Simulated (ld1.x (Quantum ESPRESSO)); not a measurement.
# Building the TM potential for C (Z = 6) (LDA (PZ), scalar-relativistic).

The input file (ld1.x (Quantum ESPRESSO) 7.5):

```
&input
   title='C', zed=6., rel=1, dft='PZ', iswitch=3,
   config='[He] 2s1 2p3 3d-2',
   nld=3, rlderiv=2.55, eminld=-3.0, emaxld=5.0, deld=0.02
 /
 &inputp
   pseudotype=2, tm=.true., lloc=1,
   nlcc=.true., new_core_ps=.true., rcore=0.85,
   file_pseudopw='C.UPF', file_wfcaegen='ae.wfc', file_wfcncgen='nc.wfc', file_beta='beta', file_chi='chi'
 /
3
2S  1  0   1.00   0.00  0.90  0.90  0.0
3D  3  2  -2.00   0.35  1.75  1.75  0.0
2P  2  1   3.00   0.00  2.35  2.35  0.0
 &test
   configts(1)='2s1 2p3'
 /
```

Command:

```bash
ld1.x < C.in > C.out
```

Output (shortened: banner, matrices, multipoles, cross overlaps and the repeated all-electron block are left out):

```
Program LD1 v.7.5
     --------------------------- All-electron run ----------------------------

     C
     scalar relativistic calculation

     atomic number is  6.00
     dft =PZ   lsd =0 sic =0 latt =0  beta=0.20 tr2=1.0E-14
     Exchange-correlation= PZ
                           (   1   1   0   0   0   0   0)
     mesh =1073 r(mesh) = 100.30751 a.u. xmin = -7.00 dx = 0.01250
     1 Ry =  13.60569312 eV, c = 137.03599908

     n l     nl                  e(Ry)          e(Ha)          e(eV)
     1 0     1S 1( 2.00)       -19.9661        -9.9830      -271.6522
     2 0     2S 1( 1.00)        -1.0352        -0.5176       -14.0841
     2 1     2P 1( 3.00)        -0.4281        -0.2141        -5.8251

     final scf error:  2.4E-15 reached in  21 iterations

     Etot =     -74.275108 Ry,     -37.137554 Ha,   -1010.564331 eV

     Ekin =      73.864453 Ry,      36.932227 Ha,    1004.977083 eV
     Encl =    -173.761865 Ry,     -86.880932 Ha,   -2364.150611 eV
     Eh   =      34.989236 Ry,      17.494618 Ha,     476.052806 eV
     Exc  =      -9.366932 Ry,      -4.683466 Ha,    -127.443608 eV

     normalization and overlap integrals

     s(1S/1S) =  1.000000  <r> =   0.2725  <r2> =    0.1006  r(max) =   0.1752
     s(2S/2S) =  1.000000  <r> =   1.5762  <r2> =    3.0108  r(max) =   1.2162
     s(2P/2P) =  1.000000  <r> =   1.7733  <r2> =    4.1137  r(max) =   1.1862

     ------------------------ End of All-electron run ------------------------

     --------------------- Generating NC pseudopotential ---------------------

      Generating local pot.: lloc=1, matching radius rcloc =   2.3500

      Computing core charge for nlcc:

       r > 0.86 : true rho core
      Core charge pseudized with two Bessel functions
      Integrated core pseudo-charge :   0.32

      Wfc   2S  rcut= 0.890  Using Troullier-Martins method

      Wfc   3D  rcut= 1.748  Using Troullier-Martins method

     ------------------- End of pseudopotential generation -------------------

     Computing logarithmic derivative in   2.55873
     Computing logarithmic derivative in   2.55873
     Computing the partial wave expansion
     R is outside the sphere for l=    0 j= 0.00
       no projector for channel:   1
     R is outside the sphere for l=    2 j= 0.00

     ---------------------- Testing the pseudopotential ----------------------

     C
     scalar relativistic calculation

     atomic number is  6.00   valence charge is  4.00
     dft =PZ   lsd =0 sic =0 latt =0  beta=0.20 tr2=1.0E-14
     mesh =1073 r(mesh) = 100.30751 xmin = -7.00 dx = 0.01250

     n l     nl             e AE (Ry)        e PS (Ry)    De AE-PS (Ry)
     1 0     2S   1( 1.00)       -1.03516       -1.03516        0.00000
     2 1     2P   1( 3.00)       -0.42814       -0.42814        0.00000

     eps = 8.8E-16  iter = 12

     Etot =     -74.275108 Ry,     -37.137554 Ha,   -1010.564331 eV
     Etotps =   -10.323057 Ry,      -5.161529 Ha,    -140.452349 eV

     Ekin =       7.140318 Ry,       3.570159 Ha,      97.148975 eV
     Encl =     -23.742034 Ry,     -11.871017 Ha,    -323.026826 eV
     Ehrt =       8.449867 Ry,       4.224934 Ha,     114.966299 eV
     Ecxc =      -3.117621 Ry,      -1.558810 Ha,     -42.417391 eV
     (Ecc =      -0.324886 Ry,      -0.162443 Ha,      -4.420301 eV)
     Epseu=       0.946412 Ry,       0.473206 Ha,      12.876595 eV

     ---------------------- End of pseudopotential test ----------------------
```

Generation and configuration tests took about 0.94 s on one core of a shared server CPU.
